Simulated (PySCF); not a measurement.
**Finite-field polarisability of Si⁺ (silicon, charge +1)**

[Ne] 3s2 3p1, 2P determinant. All numbers are calculated (PySCF 2.14, scalar relativity by spin-free X2C-1e, in dyall-acv3z (19s12p6d4f, 113 functions)). Frozen: [Ne]. Energy changes in a uniform field (μhartree):

```tsv
axis	F (au)	HF	MP2	CCSD	CCSD(T)
x	0.0032	-97.476	-94.643	-93.410	-93.328
x	0.0064	-389.974	-378.653	-373.714	-373.387
y	0.0031	-97.603	-95.148	-93.324	-93.277
y	0.0062	-390.697	-380.880	-373.573	-373.388
```

By symmetry the remaining axis equals x.

Task: Derive α along x at CCSD(T) from the two fields.

Result: With ΔE = −αF²/2 − γF⁴/24, α = −(16 ΔE(F) − ΔE(2F))/(6F²) = 18.23 bohr³.

Task: And the mean polarisability at each level?

Result: The components xx, yy, zz at CCSD(T) are 18.23, 19.41, 18.23, the third axis being equal by symmetry to one of the two computed. Means: HF 19.46, MP2 18.92, CCSD 18.63, CCSD(T) 18.62 bohr³.
